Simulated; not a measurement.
Calculated with an electronic-structure code (gas phase, PBE0-D4/def2-TZVP geometries, no zero-point term in ΔE). CCSD(T)/CBS is the MP2 limit (def2-TZVPP, def2-QZVPP) plus CCSD(T) − MP2 in def2-TZVPP, frozen cores. Functionals use def2-TZVPP. For Ge outer-core shells are correlated without core-valence functions, which leaves a few kJ/mol of doubt a bond. Scalar relativity is left out up to krypton. Each species was taken in one conformer, which may not be the lowest.

Consider the redistribution: `CC(F)(F)[SiH2]F` + `OC(F)[O][GeH3]` → `OC(F)O[SiH2]F` + `C[C](F)(F)[GeH3]`.

```
        level  ΔE (kJ/mol)
       PBE-D4        -64.2
MP2/CBS(def2)        -73.4
```

(1) What does CCSD(T)/CBS give? (Best estimate.)

Largest T1 diagnostic among the species: 0.012.

Results:

(1) The program gave: -72.2 kJ/mol. The listed levels differ from it by 8.0, -1.2 kJ/mol.

From PBE to PBE0 (25 % exact exchange), in def2-TZVPP and without D4, ΔE moves by −3.3 kJ/mol.

CCSD(T)/CBS has its own doubt, a few kJ/mol and more with outer-core shells, so smaller differences from it don't rank the levels.

Wall-clock times of runs on species here (10 to 11 atoms): PBE-D4/def2-TZVPP single point (4 runs), 1.9 to 2.9 s each; CCSD(T)/def2-TZVPP single point (4 runs), 2.6 to 5.6 min each. They ran on 4 threads of various Arm Neoverse and Intel Xeon processors. The hosts were shared, and the program was a development build.
